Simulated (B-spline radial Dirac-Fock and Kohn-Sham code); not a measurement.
Level of theory: Dirac-Fock ΔSCF + Breit + QED; an atomic code on a B-spline grid. Free neutral atoms.

**Question.** Order these X-ray lines by photon energy, lowest first.
A. Cm Mα1
B. Ni Kα1
C. Pr Lγ4
D. Np Mα1
E. Pr Lγ3
F. Dy Lβ6

**Answer.** D (3262.8 eV), A (3537.7 eV), E (6613.0 eV), C (6818.7 eV), F (7368.3 eV), B (7476.5 eV).

Values without a named source are computed, but for edge energies of neutral atoms, which are taken from tables.
